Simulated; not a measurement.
`B[CH2][GeH2][CH3]` + CH₃NH₂ → `C[NH][GeH2][CH3]` + `BC`  (ligand exchange at a Ge–C bond)

Gas-phase electronic energies from the program, PBE0-D4/def2-TZVP geometries. CBS: MP2 limit from def2 TZ/QZ plus the TZ coupled-cluster correction, frozen cores. This one scheme is used for every species. Functionals use def2-TZVPP. B3LYP here is the variant with VWN-RPA as its local correlation; programs differ in this. For Ge outer-core shells are correlated without core-valence functions, which leaves a few kJ/mol of doubt a bond. Scalar relativity is left out up to krypton. One conformer a species, not always the lowest.

```
             level  ΔE (eV)
          B3LYP-D4     0.03
             B3LYP     0.02
     HF/def2-TZVPP    -0.12
SCS-MP2/def2-QZVPP     0.03
```

(1) What does CCSD(T)/CBS give? (Estimate.)

Largest T1 diagnostic among the species: 0.011.

Answers

(1) The calculation gave: +0.08 eV. The listed levels differ from it by -0.05, -0.06, -0.20, -0.05 eV.

In def2-TZVPP, CCSD(T) changes the Hartree–Fock value by +0.20 eV (the triples alone add +0.03 eV) and MP2 changes it by +0.21 eV.

CCSD(T)/CBS has its own doubt, a few kJ/mol and more with outer-core shells, so smaller differences from it don't rank the levels.

Wall times of runs on species here (7 to 13 atoms): PBE0-D4/def2-TZVPP single point (4 runs), 1.1 to 3.5 s each; CCSD(T)/def2-TZVPP single point (4 runs), 7 s to 4.8 min each. They ran on 2 to 4 threads of Arm Neoverse V1 or Arm Neoverse V2 (where recorded). Some hosts were shared, and the program was a development build.
